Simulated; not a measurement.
Cartesian coordinates (Å):
```xyz
69

Si     0.0029    -0.0070     0.0004
Si    -1.3526    -1.3721     1.3454
Si    -1.3768     1.3366    -1.3419
Si     1.3448    -1.3588    -1.3732
Si     1.3424     1.3510     1.3709
Si    -2.7153    -2.7749     0.0139
Si    -2.7258    -0.0275    -2.7119
Si    -2.7246    -0.0080     2.6957
Si    -2.7809     2.7009    -0.0153
Si    -0.0140    -2.7416    -2.7150
Si     0.0043    -2.7168     2.7271
Si    -0.0238     2.7124    -2.6980
Si    -0.0314     2.7179     2.7125
Si     2.7278    -2.7034    -0.0267
Si     2.6865     0.0041    -2.7511
Si     2.7076     0.0062     2.7429
Si     2.7170     2.7072     0.0284
Si    -4.0747    -1.4968    -1.4454
Si    -4.1187     1.4549     1.4692
Si    -1.4610    -4.1210    -1.4565
Si    -1.4869    -1.4996    -4.0760
Si    -1.4904     1.4570     4.0723
Si    -1.5017     4.0615     1.4416
Si     1.4793    -4.0602     1.4616
Si     1.4630    -1.4696     4.0980
Si     1.4194     1.4744    -4.0931
Si     1.4622     4.0649    -1.4530
Si     4.0668    -1.4421     1.4659
Si     4.0479     1.4568    -1.4810
H     -3.6043     0.8543    -3.5690
H     -3.5932    -0.9007     3.5572
H      0.8765    -3.6030    -3.5784
H     -0.8783    -3.5968     3.5814
H     -0.9168     3.5987    -3.5414
H      0.8416     3.5968     3.5767
H      3.5521    -0.8703    -3.6267
H      3.5728     0.8970     3.6018
H     -4.7321    -2.4503    -2.4163
H     -5.1710    -0.7687    -0.7146
H     -5.2447     0.7365     0.7789
H     -4.7221     2.4198     2.4630
H     -2.4268    -4.7538    -2.4308
H     -0.7273    -5.2232    -0.7449
H     -2.4675    -2.4719    -4.6893
H     -0.7768    -0.7926    -5.1972
H     -2.4723     2.4157     4.7043
H     -0.7698     0.7358     5.1772
H     -2.4528     4.7242     2.4114
H     -0.7708     5.1544     0.7081
H      0.7698    -5.1880     0.7634
H      2.4591    -4.6792     2.4344
H      0.7470    -0.7600     5.2136
H      2.4384    -2.4428     4.7181
H      0.6802     0.7636    -5.1924
H      2.3782     2.4521    -4.7315
H      0.7619     5.2026    -0.7605
H      2.4295     4.6739    -2.4445
H      4.7036    -2.4194     2.4299
H      5.1840    -0.7121     0.7712
H      5.1727     0.7281    -0.7975
H      4.6739     2.4412    -2.4450
O     -3.6079    -3.8204     1.0164
H     -4.1768    -3.3559     1.6581
O      3.6399     3.6026     1.1437
H      4.2996     4.1924     0.7349
O     -3.8308     3.5879    -1.0177
H     -3.3693     4.1378    -1.6780
O      3.6468    -3.6026    -1.1427
H      4.2898    -4.2100    -0.7331
```
Charge 0, multiplicity 1.

### Question
Predict the LUMO, HOMO, dipole moment, HOMO–LUMO gap and total energy from PBE0-D3(BJ)/def2-SVP // PBE-D3(BJ)/def2-SVP.

### Answer

```json
{
 "LUMO": "-1.90 eV",
 "HOMO": "-6.99 eV",
 "dipole_moment": "2.13 D",
 "HOMO–LUMO gap": "5.09 eV",
 "total_energy": "-8711.9314 Ha"
}
```
